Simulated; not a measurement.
The numbers below are computed, except where a source is named.
Species: I. Configuration: [Kr] 4d10 5p5 6p2 (not the ground configuration).

Code: a radial shooting solver on a logarithmic mesh with Libxc functionals. Model: Dirac Kohn-Sham, LDA (Slater exchange, Perdew-Wang correlation), spin-unpolarised, spherical densities, finite nucleus; open shells fill j = l - 1/2 first; Fermi nuclear charge, rms radius 4.75 fm.

Energy parts (eV):
part                       energy
total                 -193511.110
kinetic                205041.446
electron-nucleus      -469790.020
Hartree                 76004.396
exchange-correlation    -4766.933

Orbitals (lengths in bohr, moments of r in powers of bohr; r(max) is where P^2 peaks):
orbital  occ.  eigenvalue (eV)   <1/r>   r(max)      <r>     <r^2>
1s1/2       2        -32935.11   56.78  0.01755  0.02725  0.001006
2s1/2       2        -5099.360   13.25  0.09935   0.1168   0.01616
2p1/2       2        -4787.956   13.24  0.07614  0.09851   0.01194
2p3/2       4        -4489.632   12.21  0.08094   0.1042   0.01323
3s1/2       2        -1039.528   4.722   0.2862   0.3143    0.1130
3p1/2       2        -910.4912   4.637   0.2724   0.3043    0.1077
3p3/2       4        -854.3717   4.382   0.2832   0.3159    0.1158
3d3/2       4        -626.0506   4.239   0.2297   0.2866   0.09736
3d5/2       6        -614.2361   4.174   0.2328   0.2903   0.09971
4s1/2       2        -193.2918   1.905   0.6805   0.7397    0.6187
4p1/2       2        -148.1849   1.796   0.6980   0.7720    0.6796
4p3/2       4        -137.1261   1.712   0.7226   0.8005    0.7305
4d3/2       4         -64.4192   1.462   0.7725   0.9104    0.9692
4d5/2       6         -62.6795   1.441   0.7812   0.9216    0.9933
5p1/2       2         -17.3614  0.6093    1.860    2.137     5.178
5p3/2       3         -15.9986  0.5831    1.932    2.222     5.599
6p1/2       2          -2.0957  0.1995    5.523    6.290     44.57
6p3/2       0          -1.9563  0.1924    5.729    6.504     47.61

The highest occupied level is 6p1/2 at -2.096 eV. Summed over all electrons, <r^2> = 133.7 bohr^2, which gives a Langevin (diamagnetic) susceptibility term of -106 x 10^-6 cm^3/mol. The electron density at the nucleus is 2.478e+05 e/bohr^3. The density falls to 0.001 e/bohr^3 at r = 5.78 bohr.

Time and hardware: the calculation behind this took 0.17 s of wall time on one thread (processor not recorded).
